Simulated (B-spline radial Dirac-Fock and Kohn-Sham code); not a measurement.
How the binding energies of Mt¹⁰²⁺ add up

System: meitnerium as Mt¹⁰²⁺, configuration 1s2 2s2 2p3 (predicted ground configuration); nuclear rms radius 6.0196 fm (A = 277).

The computed values come from a B-spline atomic structure program: multi-electron Dirac-Fock with separately optimised hole states, Breit and Lamb-shift corrections added in first order. Correlation energy is missing from these numbers. Energies are counted from the vacuum level.

All terms are in eV, carry their sign (relaxation lowers the binding energy) and add up to the binding energy; ⟨r⟩ is the mean radius of the orbital in the initial state.

```csv
subshell,−ε (Koopmans),relaxation,Gaunt,retardation,self-energy,vacuum polarisation,binding energy,⟨r⟩ (bohr)
K (1s),193229.4,-22.72,-799.55,44.04,-722.79,239.99,191968.3,0.010
L1 (2s),48830.3,-2.36,-106.23,8.40,-142.51,47.21,48634.8,0.042
"L2,3 (2p)",41708.2,-2.36,-115.81,24.69,-21.27,3.49,41596.9,0.044
```

For the deepest level, K (1s), the Breit terms make up -0.394 % of the binding energy, QED -0.251 % and orbital relaxation -0.012 %.

Going to the tabulated ground configuration of the next ion removes an electron from L2,3 (2p), computed at 41596.9 eV. NIST lists 38300 ± 500 eV as the ionisation energy of this species (theoretical), -3296.93 eV from the computed value. Where a p, d or f shell is open in either ion the computed value averages over both j values and all terms, while the table refers to the lowest levels; that difference holds spin-orbit splitting (largest in heavy or highly charged ions), term energies where several electrons share open shells, and correlation, and it can reach 10 % or more.
